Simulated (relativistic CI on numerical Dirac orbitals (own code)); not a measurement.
# Lv¹¹⁴⁺: sensitivity of the levels to the model

Base calculation: Dirac-Coulomb-Breit CI, separate exchange-only KLI orbitals for each configuration, QED by a radiative potential, unscaled Slater integrals.

Configuration list: 1s², 1s2s, 1s2p, 1s3s, 1s3p, 1s3d, 1s4s, 1s4p, 1s4d, 1s4f, 1s5s, 1s5p, 1s5d, 1s5f, 1s5g, 1s6s, 1s6p, 1s6d, 2s². Levels of other configurations are missing.

Variants: (1) P86 correlation estimate; (2) QED terms removed; (3) one mean potential for all configurations. Shifts of the energy above 1s² ¹S0, in eV, for the lowest level and the first level of each name with at least 55 % of one term (blank where a level changes its place among those of its configuration and J or its character, or is not in the variant):

```csv
Level,Base,Δ(1),Δ(2),Δ(3)
1s² ¹S0,0,0,0,0
1s2p ³P°1,169758,+2,+521,-5
1s2s ³S1,169887,+2,+446,-4
1s2p ³P°0,170107,+2,+522,-6
1s2s ¹S0,170441,+2,+446,0
1s2p ³P°2,184723,+2,+539,-5
1s2p ¹P°1,184801,+2,+539,-4
1s3p ³P°1,206139,+3,+561,-5
1s3s ³S1,206190,+3,+537,-5
1s3p ³P°0,206222,+3,+560,-6
1s3s ¹S0,206332,+3,+536,-4
1s3d ³D2,210593,+3,+571,-5
1s3p ³P°2,210594,+3,+563,-5
1s3d ³D1,210609,+3,+571,-5
1s3p ¹P°1,210620,+3,+562,-5
1s3d ³D3,211488,+3,+570,-5
1s3d ¹D2,211497,+3,+570,-5
1s4p ³P°1,218128,+4,+568,-5
1s4s ³S1,218150,+4,+558,-5
1s4p ³P°0,218160,+4,+568,-5
1s4s ¹S0,218205,+4,+558,-5
1s4p ³P°2,219958,+4,+568,-5
```

At this charge energies of transitions that change n are usually good to better than 1 %, and those within a shell (Δn = 0) to a few per cent.

Ionisation energy from the two ground configurations alone: base 231887 eV; QED terms removed 232461 eV.

LS names give the leading component of a level, which can be under half, so a name can repeat, a term be missing and a line seem to break the LS rules.

Timing: 4 timed runs behind this took 0.2 to 2 s of wall time each, on one thread (processor not recorded).
